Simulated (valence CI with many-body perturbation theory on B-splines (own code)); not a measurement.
The numbers below are computed, except where a source is named.
## Hyperfine factors and g values of Th LXVIII

Level of theory: valence CI with perturbative core correlation (CI+MBPT): five valence electrons over a frozen Dirac-Fock core [Ar], radial functions for each j: 7 s, 7 p, 8 d, 6 f, 4 g, 1 h, with the one-electron correlation potential Σ1, the two-electron term Σ2, the three-electron term Σ3, Breit, model QED; selected CI, second order for the rest (own B-spline code, finite nucleus).

The last digits are not significant, and no measured levels were compared; by estimate large intervals hold to a few tenths of a per cent, small ones and those within an open d or f shell to about a per cent. The list stops below the first excitations out of the core. Only levels of the ground parity were solved; by the run's estimate the other parity begins above the list, which can be wrong where configurations are misplaced.

A/g_I is the dipole constant over the nuclear g factor μ/I (μ in nuclear magnetons, uniformly magnetised nucleus), B/Q the quadrupole constant per barn. Both hold the static response of the core; the bare values leave it out. Large factors of s and p1/2 electrons are usually good to 5 to 10 %; those of open d and f shells near neutrality can be off by tens of per cent, and small factors of p3/2, d and f electrons come from cancelling terms and can be off by a factor of two or in sign, in half-filled shells by more. B is blank for J = 1/2, where it vanishes, and for nearly pure S terms. Energies count from the lowest level.

Levels are named by their leading jj configuration (3d3/2^4 stands for four electrons in 3d with j = 3/2), which in mixed levels can hold well under half, so a name can repeat and another be missing. Letters in brackets count levels of one name in rising energy.

| Level | E (cm⁻¹) | g | A/g_I (MHz) | A/g_I bare | B/Q (MHz/b) | B/Q bare |
| --- | --- | --- | --- | --- | --- | --- |
| (3d3/2^4 3d5/2) J=5/2 | 0 | 1.220 | 76100 | 77900 | 154000 | 155000 |
| (3d3/2^3 3d5/2^2) J=5/2 [a] | 1319800 | 1.307 | 43700 | 45800 | 50000 | 49900 |
| (3d3/2^3 3d5/2^2) J=7/2 [a] | 1429900 | 1.155 | 87000 | 88400 | 161000 | 161000 |
| (3d3/2^3 3d5/2^2) J=11/2 | 1433500 | 1.081 | 115000 | 116000 | -15600 | -16300 |
| (3d3/2^3 3d5/2^2) J=3/2 [a] | 1457300 | 1.104 | 116000 | 117000 | 133000 | 133000 |
| (3d3/2^3 3d5/2^2) J=9/2 | 1502000 | 1.118 | 102000 | 103000 | 167000 | 168000 |
| (3d3/2^3 3d5/2^2) J=5/2 [b] | 1549300 | 1.114 | 104000 | 106000 | -17400 | -17400 |
| (3d3/2^3 3d5/2^2) J=7/2 [b] | 1590600 | 1.053 | 125000 | 126000 | -182000 | -183000 |
| (3d3/2^3 3d5/2^2) J=1/2 | 1607800 | 1.705 | -62600 | -58100 |  |  |
| (3d3/2^3 3d5/2^2) J=3/2 [b] | 1797700 | 0.803 | 200000 | 199000 | -185000 | -186000 |

Task: Take the isotope of mass number 229, with I = 5/2, μ = 0.46 μN and Q = 3.11 b. What is the hyperfine structure of (3d3/2^3 3d5/2^2) J=3/2 [a]?

Result: From the table A = 21300 MHz, B = 413000 MHz. Shifts from the centre of gravity in MHz: F = 1: 177000, F = 2: -111000, F = 3: -232000, F = 4: 183000.

Run time: the run behind this took 95 s of wall time on one thread of Arm Neoverse V1. The host was shared with other jobs.
